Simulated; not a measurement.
Co III, configuration [Ne] 3s1 3p6 3d7 4s1 (not the ground configuration). Calculated with a radial shooting solver on a logarithmic mesh with Libxc functionals: scalar-relativistic Kohn-Sham, PBE, spin-unpolarised, spherical densities, point nucleus.

Unscreened Slater integrals over Kohn-Sham orbitals (cm^-1). Empty in this configuration: 4p.

integral,value
"F0(4s,4s)",85437
"F0(4s,3d)",107240
"G2(4s,3d)",12533
"F0(4s,3p)",109210
"G1(4s,3p)",7344.8
"F0(4s,3s)",109680
"G0(4s,3s)",5295.5
"F0(4s,4p)",77681
"G1(4s,4p)",51397
"F0(3d,3d)",214600
"F2(3d,3d)",99731
"F4(3d,3d)",62135
"F0(3d,3p)",228820
"F2(3d,3p)",108510
"G1(3d,3p)",134110
"G3(3d,3p)",81545
"F0(3d,3s)",233490
"G2(3d,3s)",102070
"F0(3d,4p)",92224
"F2(3d,4p)",21011
"G1(3d,4p)",8555.5
"G3(3d,4p)",7349.1
"F0(3p,3p)",246710
"F2(3p,3p)",123550
"F0(3p,3s)",251950
"G1(3p,3s)",167020
"F0(3p,4p)",93558
"F2(3p,4p)",17763
"G0(3p,4p)",4484.2
"G2(3p,4p)",5166.4
"F0(3s,3s)",257680
"F0(3s,4p)",93873
"G1(3s,4p)",5147.6
"F0(4p,4p)",71957
"F2(4p,4p)",38203

Derived for the open shells (J is the average intra-shell exchange parameter used in DFT+U). 3d: Racah B = F2/49 - 5 F4/441 = 1331 cm^-1, C = 35 F4/441 = 4931 cm^-1, C/B = 3.71, F4/F2 = 0.623, J = (F2 + F4)/14 = 11560 cm^-1.

Cost: the calculation behind this took 0.09 s of wall time on one thread of Arm Neoverse V2. The host was shared with other jobs.
